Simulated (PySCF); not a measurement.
Compound: C₃H₉N₃Si₂.
SMILES with atom numbers: `[SiH3:1][CH2:2][SiH2:3][c:4]1[n:5][cH:6][n:7][nH:8]1`

NICS is the negative of the GIAO shielding at a point without a nucleus: at the ring centre (0) and 1 Å above and below it (1); zz is the component along the ring normal. Level: GIAO PBE0/pcSseg-1 (PySCF, non-relativistic, gas phase) on the GFN2-xTB geometry, one conformer.

Ring bond lengths (Å), with Mayer bond orders in brackets: C4–N5 1.320 (1.50), N5–C6 1.344 (1.39), C6–N7 1.313 (1.58), N7–N8 1.337 (1.18), N8–C4 1.351 (1.15).

What do the NICS probes read (ppm)?

```tsv
ring	type	NICS(0)	NICS(1), two faces	NICS(1)zz, two faces	rms pucker (Å)	centre to ring atoms, mean (Å)
C4–N5–C6–N7–N8	5-membered ring with 3 N; formal bonds all aromatic	-13.5	-12.6 / -12.7	-34.4 / -34.2	0.00	1.13
```

What can be read from them?

- C4–N5–C6–N7–N8: mean NICS(1)zz -34.3 ppm, shielded. For a flat ring without four-coordinate atoms the NICS criterion counts such a value as aromatic.

How equal are the bonds by HOMA? Use HOMA with the parameters of Krygowski (1993).

- C4–N5–C6–N7–N8: HOMA 0.96; the largest term is that of N7–N8, α(R − Ropt)² = 0.11. The geometric and the magnetic index point the same way.

What is the mean of the two in-plane components of NICS at the first NICS(1) probe listed for ring C4–N5–C6–N7–N8, 1 Å off the ring?

The isotropic value is a third of the trace: (3 × -12.6 − (-34.4))/2 = -1.7 ppm.

What are the shieldings of the ring atoms and their hydrogens in the same run (means over atoms taken as equivalent)?

| atoms | environment | σ isotropic (ppm) |
| --- | --- | --- |
| C4 | substituted aromatic carbon | 33.0 |
| N5 | pyridine-type nitrogen | -39.4 |
| C6 | aromatic CH next to a ring nitrogen | 30.6 |
| N7 | pyridine-type nitrogen | -70.3 |
| N8 | pyrrole-type nitrogen | 27.3 |
| H on C6 | aromatic hydrogen | 23.60 |
| H on N8 | N–H hydrogen | 21.43 |

The values belong to the conformer `[SiH3:1][CH2:2][SiH2:3][c:4]1[n:5][cH:6][n:7][nH:8]1`: Si1–C2–Si3–C4 -63°, C2–Si3–C4–N5 -18°.

Timing: the PBE0/pcSseg-1 NMR shielding run behind this (17 atoms in its input) needed 1.7 min (wall time) on one thread of Intel Xeon at 2.5 GHz, with a peak memory of 0.86 GiB. The host was shared with other jobs.
